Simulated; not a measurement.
All-electron atom: Es47+ in [Kr] 4d10 4f6 (the NIST ground configuration). Method: scalar-relativistic Kohn-Sham, r2SCAN, spin-polarised, spherical densities, finite nucleus; open shells are filled with parallel spins first (spin-orbit coupling, left out, can overturn this in heavy ions); meta-GGA in the generalised Kohn-Sham scheme; Fermi nuclear charge, rms radius 5.85 fm (estimated from 0.836 A^(1/3) + 0.57 fm); computed with a radial shooting solver on a logarithmic mesh with Libxc functionals.

Normalised radial functions P(r) = r R(r), r in bohr:

```
   r/bohr * 4d down (the largest magnitude, 2.1, reaches the edge; | marks zero)
  0.00189                             *
 0.002403                             *
 0.003055                             *
 0.003883                             *
 0.004936                             *
 0.006275                             *
 0.007978                             *
  0.01014                             *
  0.01289                             |*
  0.01639                             | *
  0.02083                             |  *
  0.02628                             |   *
   0.0334                             |      *
  0.04246                             |         *
  0.05398                             |            *
  0.06862                             |               *
  0.08724                             |                *
   0.1109                             |           *
    0.141                             | *
   0.1792                  *          |
   0.2278      *                      |
   0.2873  *                          |
   0.3653       *                     |
   0.4643                *            |
   0.5903                        *    |
   0.7504                            *|
    0.954                             *
```

4d down: eigenvalue -2807.6 eV, 1 radial node at r = 0.147 bohr, <r> = 0.297 bohr, 90 % of the charge inside 0.433 bohr.

The calculation behind this took 0.26 s of wall time on one thread (processor not recorded).
